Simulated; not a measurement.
`C#[C][GeH2][GaH][NH2]` + `O[SiH2]O` → `[NH2][GaH][O][SiH2]O` + `C#[C][GeH3]`  (cleavage of the Ga–Ge bond)

Isolated molecules relaxed with PBE0-D4/def2-TZVP; ΔE leaves out vibrations. CCSD(T)/CBS adds triple-zeta CCSD(T) − MP2 to the extrapolated MP2 energy (def2 sets, frozen cores). Functionals use def2-TZVPP. For Ga, Ge outer-core shells are correlated without core-valence functions, which leaves a few kJ/mol of doubt a bond. Scalar relativity is left out up to krypton. Each species was taken in one conformer, which may not be the lowest.

CCSD(T)/CBS gives -0.43 eV.

(1) Another level gave -0.49 eV. Which?
A. PBE/def2-TZVPP
B. SCS-MP2/def2-TZVPP
C. MP2/def2-TZVPP
D. r2SCAN/def2-TZVPP

Largest T1 diagnostic among the species: 0.014.

## Answers

(1) C. MP2/def2-TZVPP -0.49, r2SCAN -0.41, PBE -0.25, SCS-MP2/def2-TZVPP -0.53 eV.

In def2-TZVPP, CCSD(T) changes the Hartree–Fock value by +0.13 eV (the triples alone add +0.01 eV) and MP2 changes it by +0.12 eV. The D4 term adds −0.04 eV with B3LYP and −0.02 eV with PBE0; it sums over pairs of atoms, weighted by their polarisabilities, and B3LYP, whose exchange is more repulsive, gets the larger term. From PBE to PBE0 (25 % exact exchange), in def2-TZVPP and without D4, ΔE moves by −0.05 eV.

B3LYP here is the variant with VWN-RPA as its local correlation; programs differ in this.

CCSD(T)/CBS has its own doubt, a few kJ/mol and more with outer-core shells, so smaller differences from it don't rank the levels.

Wall-clock times of runs on species here (7 to 11 atoms): PBE0-D4/def2-TZVPP single point (4 runs), 0.9 to 3.8 s each on 2 to 4 threads, plus one NVIDIA H100 GPU for one of the runs; PBE0-D4/def2-TZVP vibrational analysis (2 runs), 27 to 76 s each on 2 to 4 threads. They ran on various AMD EPYC and Arm Neoverse processors (where recorded). Some hosts and some GPUs were shared with other jobs. The program was a development build.
